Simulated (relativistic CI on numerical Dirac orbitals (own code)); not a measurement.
Radial parameters of Cf¹²⁺

Calculated at this level of theory: Dirac-Coulomb-Breit CI, orbitals from a KLI potential per configuration, model QED (radiative potential, 1s self-energy scaled to tabulated hydrogen-like ionisation energies), unscaled Slater integrals (own radial code, finite nucleus).

Slater integrals F^k, G^k are unscaled and averaged over j, outside the closed core [Xe] 4f14 5d10; ζ comes from projecting the Hamiltonian with its Breit term on Σ l·s of the shell.

- 5f4.6s2.6p2: F^2(5f,5f) = 110740, F^4(5f,5f) = 74248, F^6(5f,5f) = 55279, ζ(5f) = 4834.6, F^2(6p,6p) = 81568, F^2(5f,6p) = 75529, G^2(5f,6p) = 40588, G^4(5f,6p) = 32399, ζ(6p) = 119910 cm⁻¹; <r>(5f) = 0.9252, <r^2>(5f) = 0.9814, <r>(6p) = 1.321, <r^2>(6p) = 1.937 (bohr units).
- 5f3.6s.6p4: F^2(5f,5f) = 112160, F^4(5f,5f) = 75279, F^6(5f,5f) = 56089, ζ(5f) = 5199.6, G^3(5f,6s) = 51222, F^2(6p,6p) = 82084, F^2(5f,6p) = 75869, G^2(5f,6p) = 40100, G^4(5f,6p) = 32137, G^1(6s,6p) = 100970, ζ(6p) = 120990 cm⁻¹; <r>(5f) = 0.9137, <r^2>(5f) = 0.9566, <r>(6s) = 1.155, <r^2>(6s) = 1.478, <r>(6p) = 1.311, <r^2>(6p) = 1.91 (bohr units).

Averages of the first 2 configurations, taken without configuration mixing, which lowers the lowest level and can move excited configurations by several eV; other configurations of the list can lie among them:

```tsv
Configuration	Parity	States	Average energy above the lowest level (eV)
5f4.6s2.6p2	even	15015	39.2
5f3.6s.6p4	odd	10920	84.5
```

Run time: the calculation behind this took 1.8 s (wall time) on one thread (processor not recorded).
